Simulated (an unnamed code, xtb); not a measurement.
# Relative energy of two isomers of BH8PSn

Structure a is `[BH3-][PH2+][SnH3]`, a singlet and structure b is `[PH3+][BH2-][SnH3]`, a singlet. Both are isolated molecules in the gas phase, relaxed with PBE0-D3(BJ)/def2-SVP.

Energies in hartree; the thermal terms are from PBE0-D3(BJ)/def2-SVP harmonic frequencies (ideal gas, rigid rotor, one conformer each, 298.15 K, 1 atm) and include the zero-point energy:

|  | a | b |
| --- | --- | --- |
| E, CCSD(T)/def2-SVP | −583.683871 | −583.682165 |
| E, MP2/def2-SVP | −583.608551 | −583.607461 |
| E, MP2/def2-TZVPP | −584.045805 | −584.046015 |
| zero-point energy | 0.068641 | 0.069211 |
| H(298 K) − E | 0.077037 | 0.077333 |
| G(298 K) − E | 0.036297 | 0.037059 |

Task: Correct the CCSD(T) difference for the basis set by the MP2 change, then work out ΔE, ΔE₀, ΔH and ΔG for a → b in kJ/mol (1 Eh = 2625.50 kJ/mol) and the equilibrium ratio [b]/[a].

Result: 1. Differences b − a: CCSD(T) +0.001706, MP2 in the small set +0.001090, MP2 in the large set −0.000210 Eh.
2. ΔE = +0.001706 + (−0.000210 − (+0.001090)) = +0.000406 Eh = +1.07 kJ/mol.
3. ΔE₀ = ΔE + ΔZPE = +0.000406 + (+0.000570) Eh = +2.56 kJ/mol.
4. ΔH = ΔE + (+0.000296) Eh = +1.84 kJ/mol.
5. ΔG = ΔE + (+0.000762) Eh = +3.07 kJ/mol, so ΔS = (ΔH − ΔG)/T = −4.1 J/(mol K).
6. kT = 0.9442 mEh, so K = [b]/[a] = exp(−ΔG/kT) = exp(−1.24) ≈ 0.29.

The two are too close for this level to say which is favoured. An error of 4 kJ/mol in ΔG would change K by a factor of 5. Mirror images and further conformers aren't counted.

As drawn, b has 1 B–Sn, 1 P–H in place of 1 P–Sn, 1 B–H.

Other levels gave ΔE = +10.0 (GFN2-xTB); +98.7 (HF/STO-3G, GFN2-xTB geometries); +11.8 (r2SCAN-D4/def2-SVP, GFN2-xTB geometries); +6.4 (PBE0-D3(BJ)/def2-SVP); +12.8 (HF/def2-SVP); +2.9 (MP2/def2-SVP); +4.5 (CCSD(T)/def2-SVP) kJ/mol. The correlated steps freeze 10 core orbitals; the filled d shell of Sn is correlated, in a basis made for valence electrons. Atoms past krypton carry core potentials in the def2 sets, without spin–orbit terms. Programs: unnamed code, xtb 6.7.1.

Wall times with 11 atoms in the input: unnamed code (12 runs), 0.34 s to 1.9 min each. They ran on 2 threads of Arm Neoverse V2. The times give a sense of scale. The hosts were shared with other jobs. The unnamed code was a development build.
